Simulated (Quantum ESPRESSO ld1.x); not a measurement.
Values are calculated unless marked as measured or tabulated.
U, configuration [Hg] 5f3 6p5 6d1 7s2 6f1 (not the ground configuration).

Level of theory: scalar-relativistic Kohn-Sham, LDA (Slater exchange, VWN5 correlation), spin-unpolarised, spherical densities, point nucleus (ld1.x of Quantum ESPRESSO 7.5).

Energy parts (hartree):
total: -27964.154
kinetic: 32923.261
electron-nucleus: -70813.372
Hartree: 10383.670
exchange-correlation: -457.713

Orbitals (lengths in bohr, moments of r in powers of bohr; <r^-3> diverges for s and p1/2):
orbital  occ.  eigenvalue (hartree)    <r^-3>
1s          2              -4264.14         -
2s          2              -797.579         -
2p          6              -662.476     47500
3s          2              -201.587         -
3p          6              -164.108     11520
3d         10              -131.662      1280
4s          2              -51.5642         -
4p          6              -39.3265      3030
4d         10              -27.0429     306.7
4f         14              -14.0129     68.46
5s          2              -11.7072         -
5p          6              -7.91386     720.3
5d         10              -3.93818     59.17
6s          2              -2.05256         -
6p          5              -1.12573     120.8
5f          3              -0.40946     5.762
7s          2              -0.32413         -
6d          1              -0.29413     5.182
6f          1              -0.01559  0.005005

The highest occupied level is 6f at -0.424 eV. Summed over all electrons, <r^2> = 383.7 bohr^2, which gives a Langevin (diamagnetic) susceptibility term of -304 x 10^-6 cm^3/mol.

Run on one thread of a shared host, so times are rough (Intel(R) Xeon(R) Processor @ 2.60GHz): 0.9 s of CPU time, 0.93 s wall, 42 iterations on 2141 mesh points.
